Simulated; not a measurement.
C$_{3}$H$_{7}$O, charge -1, singlet, geometry from GFN2-xTB (a state made from the parent by changing its charge) (a gas-phase anion, which may not be bound at this level); HF/6-31G** in the program.

The program was given this input:
Input:
```yaml
crystal:
  periodic: [false, false, false]
  atoms:
    - {symbol: C, position_ang: [-1.12756485, -0.86254640, -0.00779438]}
    - {symbol: C, position_ang: [-0.07437412, 0.29509857, -0.23654507]}
    - {symbol: C, position_ang: [1.33993498, -0.41286726, -0.22263065]}
    - {symbol: O, position_ang: [-0.18679928, 1.30115493, 0.57799842]}
    - {symbol: H, position_ang: [-0.98941245, -1.28728552, 0.98628130]}
    - {symbol: H, position_ang: [-1.02648925, -1.65506640, -0.75421189]}
    - {symbol: H, position_ang: [-2.13317199, -0.44792335, -0.06537123]}
    - {symbol: H, position_ang: [-0.22350034, 0.57876120, -1.35559147]}
    - {symbol: H, position_ang: [1.52767070, -0.82857028, 0.76712799]}
    - {symbol: H, position_ang: [1.39943842, -1.21296341, -0.96542862]}
    - {symbol: H, position_ang: [2.11188314, 0.32569888, -0.43497280]}
basis:
  gaussian:
    orbitals: 6-31G__.json
hamiltonian:
  xc: hf
total_charge: -1
accuracy: high
```
The basis file holds 6-31G** in the JSON format of the Basis Set Exchange.

Question: What does the program print? Leave out banner, timings and long lists.

Answer: 
```
Functional definition: HF
2272 factors; integrals over basis functions are off by at most 3.1e-9 eV
mean field evaluation 1: about -5234.8999 eV, gradient 3.4e1 eV
mean field evaluation 2: about -5234.9530 eV, gradient 3.4e1 eV
mean field evaluation 4: about -5237.6590 eV, gradient 4.1e0 eV
mean field evaluation 8: about -5237.7034 eV, gradient 2.1e-1 eV
mean field -5237.70353090 eV, -192.4820545175 hartree, gradient 3.2e-8 eV, S^2 0.000000; 0 other end points of the search recorded, 0 dependent functions left out
reference -5237.70353090 eV, -192.4820545175 hartree; 17, 17 occupied and 78, 78 virtual orbitals, 2272 factors
Total energy: -5237.70353090 eV, -192.4820545175 hartree
```
